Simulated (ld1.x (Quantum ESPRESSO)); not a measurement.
**An odd input for ld1.x (Quantum ESPRESSO) 7.5 (americium)**

Command:

```bash
ld1.x < Am.in > Am.out
```

Input:

```
&input
   title='Am', zed=95., rel=0, dft='REVPBE', iswitch=3,
   config='[Rn] 5f6 6d1 7s1 7p0',
   nld=3, rlderiv=4.10, eminld=-3.0, emaxld=5.0, deld=0.02
 /
 &inputp
   pseudotype=2, zval=1.0, tm=.true., lloc=1,
   nlcc=.true., new_core_ps=.true., rcore=2.15,
   file_pseudopw='Am.UPF', file_wfcaegen='ae.wfc', file_wfcncgen='nc.wfc', file_beta='beta', file_chi='chi'
 /
3
7S  1  0   1.00   0.00  3.40  3.40  0.0
6D  3  2   1.00   0.00  2.15  2.15  0.0
7P  2  1   0.00   0.00  3.80  3.80  0.0
 &test
   configts(1)='6d1 7s1 7p0'
 /
```

Output:

```
Program LD1 v.7.5

 %%%%%%%%%%%%%%%%%%%%%%%%%%%%%%%%%%%%%%%%%%%%%%%%%%%%%%%%%%%%%%%%%%%%%%%%%%%%%%
     Error in routine ld1_readin (1):
     supplied (  1.00) and calculated (  3.00) valence charge do not match
 %%%%%%%%%%%%%%%%%%%%%%%%%%%%%%%%%%%%%%%%%%%%%%%%%%%%%%%%%%%%%%%%%%%%%%%%%%%%%%

     stopping ...
```

Task: This input was made by a single change from one that runs to its end. What was changed?

Result: The change: valence charge typed as zval=1.0. The program refuses the input: "ld1_readin: supplied (  1.00) and calculated (  3.00) valence charge do not match".
